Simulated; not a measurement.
Valence configurations of Md IV (all share [Rn]). Calculated with a radial shooting solver on a logarithmic mesh with Libxc functionals: Dirac Kohn-Sham, BLYP, spin-unpolarised, spherical densities, point nucleus; open shells are shared between the two j in proportion to 2j + 1. Energies are relative to 5f12; eigenvalues in eV.

valence           E (eV)  e(5f5/2)  e(5f7/2)  e(6d3/2)  e(6d5/2)  e(7p1/2)
5f12               0.000   -36.489   -34.219         -         -         -
5f11 6d1          13.186   -41.519   -39.145   -26.063   -24.778         -
5f11 7s1          12.477   -43.475   -41.093         -         -         -
5f10.5 7s1 7p0.5  24.711   -47.888   -45.449         -         -   -22.370
5f10 7s2          30.207   -50.837   -48.344         -         -         -
5f11.5 7p0.5       9.364   -40.706   -38.379         -         -   -20.938
5f11.5 7s0.5       5.608   -39.926   -37.601         -         -         -
5f10 6d2          29.798   -46.678   -44.198   -27.740   -26.304         -
5f9 6d2 7p1       59.195   -55.566   -52.972   -32.019   -30.317   -23.363
5f10.5 6d1.5      21.053   -44.085   -41.658   -26.908   -25.548         -

NIST lists [Rn] 5f12 as the ground configuration; this level of theory agrees among the configurations tried. The energies are those of spherical spin-averaged densities, not of single terms.

Timing: 10 timed runs behind this needed 0.26 to 0.41 s of wall time each (median 0.38 s), on one thread (processor not recorded).
